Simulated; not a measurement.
The berkelium ion Bk+, configuration [Rn] 5f9 7p1 (not the ground configuration).

All-electron calculation, scalar-relativistic Kohn-Sham, PBE, spin-polarised, spherical densities, finite nucleus; open shells are filled with parallel spins first (spin-orbit coupling, left out, can overturn this in heavy ions); Fermi nuclear charge, rms radius 5.82 fm (estimated from 0.836 A^(1/3) + 0.57 fm). Program: a radial shooting solver on a logarithmic mesh with Libxc functionals.

Energy parts (eV):
total: -872066.74
kinetic: 1048738.73
electron-nucleus: -2228169.42
Hartree: 321507.97
exchange-correlation: -14144.02

Orbitals (lengths in bohr, moments of r in powers of bohr; <r^-3> diverges for s and p1/2; r(max) is where P^2 peaks):
| orbital | occ. | eigenvalue (eV) | <1/r> | r(max) | <r^-3> | <r> |
|---|---|---|---|---|---|---|
| 1s up | 1 | -132066.0 | 135.3 | 0.007360 | - | 0.01260 |
| 1s down | 1 | -132066.0 | 135.3 | 0.007360 | - | 0.01260 |
| 2s up | 1 | -25214.73 | 31.93 | 0.04444 | - | 0.05284 |
| 2s down | 1 | -25214.71 | 31.93 | 0.04444 | - | 0.05284 |
| 2p up | 3 | -20548.32 | 25.86 | 0.03857 | 59690 | 0.04999 |
| 2p down | 3 | -20548.30 | 25.86 | 0.03857 | 59690 | 0.04999 |
| 3s up | 1 | -6479.388 | 11.71 | 0.1262 | - | 0.1365 |
| 3s down | 1 | -6478.790 | 11.71 | 0.1262 | - | 0.1365 |
| 3p up | 3 | -5199.648 | 10.02 | 0.1303 | 14780 | 0.1419 |
| 3p down | 3 | -5199.016 | 10.02 | 0.1303 | 14790 | 0.1419 |
| 3d up | 5 | -4175.896 | 9.236 | 0.1068 | 1561 | 0.1295 |
| 3d down | 5 | -4175.400 | 9.237 | 0.1068 | 1561 | 0.1295 |
| 4s up | 1 | -1706.269 | 5.128 | 0.2803 | - | 0.2939 |
| 4s down | 1 | -1705.888 | 5.128 | 0.2803 | - | 0.2939 |
| 4p up | 3 | -1288.947 | 4.448 | 0.3021 | 3999 | 0.3188 |
| 4p down | 3 | -1288.633 | 4.448 | 0.3021 | 3998 | 0.3188 |
| 4d up | 5 | -899.3840 | 4.016 | 0.3047 | 389.0 | 0.3298 |
| 4d down | 5 | -899.0333 | 4.016 | 0.3047 | 388.9 | 0.3298 |
| 4f up | 7 | -498.0545 | 3.677 | 0.2619 | 88.89 | 0.3215 |
| 4f down | 7 | -497.4867 | 3.677 | 0.2620 | 88.87 | 0.3214 |
| 5s up | 1 | -393.3273 | 2.351 | 0.5746 | - | 0.6019 |
| 5s down | 1 | -391.4779 | 2.357 | 0.5740 | - | 0.6008 |
| 5p up | 3 | -261.2881 | 2.010 | 0.6413 | 999.3 | 0.6804 |
| 5p down | 3 | -258.8892 | 2.016 | 0.6403 | 1006 | 0.6789 |
| 5d up | 5 | -130.5599 | 1.682 | 0.7182 | 80.76 | 0.7903 |
| 5d down | 5 | -127.6933 | 1.687 | 0.7165 | 81.44 | 0.7886 |
| 6s up | 1 | -63.5258 | 0.9985 | 1.211 | - | 1.326 |
| 6s down | 1 | -60.8243 | 0.9897 | 1.215 | - | 1.336 |
| 6p up | 3 | -32.6844 | 0.7748 | 1.466 | 152.6 | 1.666 |
| 6p down | 3 | -30.6933 | 0.7620 | 1.479 | 145.8 | 1.690 |
| 5f up | 7 | -12.7915 | 1.106 | 0.8977 | 8.911 | 1.216 |
| 5f down | 2 | -9.9913 | 1.086 | 0.8968 | 8.650 | 1.256 |
| 7p up | 1 | -6.2610 | 0.2513 | 4.375 | 13.32 | 4.870 |
| 7p down | 0 | -5.1954 | 0.2601 | 4.250 | 14.97 | 4.746 |

The highest occupied level is 7p up at -6.261 eV. Summed over all electrons, <r^2> = 81.56 bohr^2, which gives a Langevin (diamagnetic) susceptibility term of -64.6 x 10^-6 cm^3/mol. The spin density at the nucleus is -16.50 e/bohr^3 (1s -0.15, 2s -2.34, 3s -18.27, 4s 17.58, 5s -66.47, 6s 53.15).

The calculation behind this took 0.49 s on one thread (processor not recorded).
